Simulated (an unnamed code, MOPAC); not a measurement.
(CH3SiO1.5)8 cube, neutral singlet in the gas phase. The geometry has Oh symmetry (within 0.05 Å) and had no frequency check at the DFT level, so a distortion to lower symmetry isn't ruled out.

Cartesian coordinates (Å):
```xyz
52

Si     2.2626    -0.0004     1.5998
Si    -0.0009     2.2622     1.6005
Si    -2.2625     0.0013     1.5999
Si     0.0007    -2.2630     1.5993
Si     2.2626     0.0009    -1.5998
Si     0.0004     2.2621    -1.6005
Si    -2.2625    -0.0001    -1.5999
Si    -0.0005    -2.2630    -1.5992
O      1.3562     1.3562     1.9229
O      1.3611    -1.3610     1.9196
O      2.7177     0.0024     0.0000
O     -1.3612     1.3612     1.9239
O     -0.0005     2.7145     0.0000
O     -1.3563    -1.3562     1.9194
O     -2.7171     0.0031     0.0000
O      0.0001    -2.7202     0.0000
O      1.3604     1.3603    -1.9230
O      1.3569    -1.3570    -1.9195
O     -1.3570     1.3570    -1.9238
O     -1.3604    -1.3604    -1.9194
C      3.7765     0.0009     2.6707
H      4.3967    -0.8945     2.4686
H      3.4950    -0.0040     3.7422
H      4.3905     0.9021     2.4752
C      0.0023     3.7778     2.6689
H     -0.0023     3.4982     3.7409
H     -0.8927     4.3986     2.4662
H      0.9040     4.3905     2.4719
C     -3.7768    -0.0032     2.6703
H     -4.3903    -0.9042     2.4722
H     -4.3974     0.8925     2.4703
H     -3.4958    -0.0009     3.7419
C     -0.0019    -3.7755     2.6722
H     -0.9013    -4.3913     2.4741
H     -0.0016    -3.4925     3.7433
H      0.8954    -4.3944     2.4744
C      3.7765    -0.0023    -2.6706
H      4.3906    -0.9030    -2.4733
H      4.3967     0.8937    -2.4704
H      3.4951     0.0004    -3.7421
C     -0.0011     3.7777    -2.6690
H     -0.9003     4.3934    -2.4694
H     -0.0007     3.4980    -3.7410
H      0.8964     4.3956    -2.4691
C     -3.7767     0.0001    -2.6704
H     -4.3959    -0.8962    -2.4687
H     -3.4956    -0.0038    -3.7420
H     -4.3917     0.9005    -2.4742
C      0.0013    -3.7756    -2.6720
H     -0.0038    -3.4927    -3.7431
H     -0.8940    -4.3964    -2.4708
H      0.9027    -4.3895    -2.4774
```
Charge 0, multiplicity 1.

All levels are single points at this geometry (PBE-D3(BJ)/def2-SVP); Pople sets use spherical d functions. Orbital energies aren't observables, and empty levels follow the basis.

AM1 in MOPAC gives gap (eV) = 11.92.

Problem. Estimate the gap (eV) from each of these levels: PBE-D3(BJ)/def2-SVP in the unnamed code; PBE0-D3(BJ)/def2-SVP in the unnamed code; PM3 in MOPAC; PM6 in MOPAC; PM7 in MOPAC.

Solution. 
```json
[
 {"level": "PBE-D3(BJ)/def2-SVP in the unnamed code", "gap (eV)": "6.47"},
 {"level": "PBE0-D3(BJ)/def2-SVP in the unnamed code", "gap (eV)": "9.04"},
 {"level": "PM3 in MOPAC", "gap (eV)": "9.92"},
 {"level": "PM6 in MOPAC", "gap (eV)": "10.43"},
 {"level": "PM7 in MOPAC", "gap (eV)": "10.71"}
]
```
